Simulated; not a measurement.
Q: The roentgenium ion Rg+ is in [Rn] 5f14 6d8 7s2. Method: scalar-relativistic Kohn-Sham, r2SCAN, spin-polarised, spherical densities, finite nucleus; meta-GGA in the generalised Kohn-Sham scheme; Fermi nuclear charge, rms radius of each element as measured or else 0.836 A^(1/3) + 0.57 fm; computed with a radial shooting solver on a logarithmic mesh with Libxc functionals. Open shells are filled with parallel spins first. One electron is removed from 7s, 6d, 6p, 5f in turn, with full relaxation. Which removal costs least, and what does each cost?

A: 7s 21.327 eV; 6d 22.211 eV; 6p 75.597 eV; 5f 86.092 eV. The 7s electron leaves first.

Time and hardware: 5 timed runs behind this needed 0.41 to 0.44 s of wall time each (median 0.44 s), on one thread (processor not recorded).
